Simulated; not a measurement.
PBE against B3LYP (VWN5) for CH5FSi2, multiplicity 1. Each level is taken at its own relaxed geometries (where no basis is named, def2-TZVP; DFT functionals carry a dispersion term only where D3 is named).

The structure compared is the lowest at B3LYP (VWN5) among those that both levels reach and that pass the checks made (modes over 15 cm⁻¹, clear bonding, no singlet with degenerate open orbitals and, where defined, T1 under 0.022 for singlets or 0.03 for open shells and <S²> within 0.1 of the pure value). Its geometry at B3LYP (VWN5):

```xyz
9

C      0.1918    -0.4016    -0.5818
Si    -1.3755     0.0414     0.2484
F     -2.2777     1.0135    -0.6705
Si     1.7279     0.0989    -0.0339
H      0.1514    -1.0384    -1.4616
H     -1.0940     0.7698     1.5069
H     -2.2193    -1.1453     0.5159
H      2.9973    -0.2954    -0.6747
H      1.8984     0.9572     1.1514
```
Charge 0, spin multiplicity 1.

```tsv
quantity	PBE	B3LYP (VWN5)	PBE − B3LYP (VWN5)
FC[Si][SiH3] (Cs) above F[SiH2]C=[SiH2] (C1) (kcal/mol)	59.1	63.8	-4.7
C/[SiH]=[SiH]\F (C1) above F[SiH2]C=[SiH2] (C1) (kcal/mol)	3.0	8.9	-5.9
C[SiH2][Si]F (C1) above F[SiH2]C=[SiH2] (C1) (kcal/mol)	2.5	5.1	-2.6
FC1[SiH2][SiH2]1 (Cs) above F[SiH2]C=[SiH2] (C1) (kcal/mol)	48.9	57.1	-8.2
F/C=[SiH]/[SiH3] (Cs) above F[SiH2]C=[SiH2] (C1) (kcal/mol)	53.2	59.6	-6.4
mean C–H bond (Å)	1.094	1.087	+0.008
shortest C–Si bond (Å)	1.718	1.706	+0.012
longest C–Si bond (Å)	1.833	1.828	+0.005
mean F–Si bond (Å)	1.626	1.613	+0.012
mean Si–H bond (Å)	1.492	1.478	+0.014
highest mode (cm⁻¹)	3095	3146	-50
harmonic zero-point energy (kcal/mol)	31.56	32.66	-1.10
```

Energy differences are electronic, without zero-point terms. The ab initio and DFT runs are restricted. Only some starts were tried; other isomers or loose complexes may lie lower. Modes are matched by rank, not by symmetry. 

B3LYP (VWN5) is itself an approximate functional, so these are differences between two approximations. Differences are taken before rounding.
Bonds are judged by distance (1.2 times the sum of covalent radii, 1.32 for bridging hydrogen, 1.5 where pieces are held stiffly; atoms across a flat four-ring of two O, N, S or halogen bridges, and doubly bridged s-block atoms, are not joined).
